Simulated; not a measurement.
Reactions of BF$_{2}$H$_{2}$N (`NB(F)F`).

Isolated molecules relaxed with PBE0-D4/def2-TZVP; ΔE leaves out vibrations. CBS: MP2 limit from def2 TZ/QZ plus the TZ coupled-cluster correction, frozen cores. This one scheme is used for every species, atoms too. Double bonds are as drawn, so ΔE can hold a change between cis and trans. DFT in def2-TZVPP. B3LYP here is the variant with VWN-RPA as its local correlation; programs differ in this. Open shells (•) are unrestricted, without spin–orbit coupling. Spin–orbit coupling would lower the free atoms: a little for B, F. For Br, Se outer-core shells are correlated without core-valence functions, so the limit isn't a true one: a few kJ/mol of doubt a bond, and 10 to 20 or more in all where bonds break to atoms. Scalar relativity is left out up to krypton. Each species was taken in one conformer, which may not be the lowest.

```
                                                           reaction  CCSD(T)/CBS(def2) (eV)
                                   `NB(F)F` + HBr → `NB(F)Br` + H–F                    0.64
`NB(F)F` + `[SiH3]/C=C\[SiH2]Cl` → `NB(F)/C=C/[SiH3]` + `F[SiH2]Cl`                   -0.24
                                  `NB(F)F` + `CC` → `CCB(F)F` + NH₃                    1.07
                                   `NB(F)F` → B• + 2 F• + 2 H• + N•                   26.86
                                    `NB(F)F` + NH₃ → `NB(N)F` + H–F                    0.52
                           `NB(F)F` + `C[SeH]` → `C[Se]B(F)F` + NH₃                    0.55
                                           `NB(F)F` → `N[B]F`• + F•                       ?
                                `NB(F)F` + `C#N` → `N#CB(F)F` + NH₃                       ?
                                 `NB(F)F` + CH₃SH → `CSB(F)F` + NH₃                    0.48
                      `NB(F)F` + `C[SiH2]O` → `C[SiH2]OB(N)F` + H–F                       ?
```

(1) Fill in the missing values. (Best estimate.)

Largest T1 diagnostic: 0.014, for `N#CB(F)F`.

## Answers

(1) The program gave: `NB(F)F` → `N[B]F`• + F•: +7.53 eV; `NB(F)F` + `C#N` → `N#CB(F)F` + NH₃: +0.88 eV; `NB(F)F` + `C[SiH2]O` → `C[SiH2]OB(N)F` + H–F: +0.10 eV.

Wall times of runs on species here (2 to 13 atoms): PBE0-D4/def2-TZVPP single point (20 runs), 0.15 to 3.7 s each on 2 to 4 threads, plus one NVIDIA H100 GPU for one of the runs; PBE0-D4/def2-TZVP vibrational analysis (18 runs), 1.2 s to 3.2 min each on 2 to 4 threads, plus one NVIDIA H100 GPU for one of the runs. They ran on various AMD EPYC, Arm Neoverse and Intel Xeon processors (where recorded). Some hosts and some GPUs were shared, so the times are rough. The program was a development build.
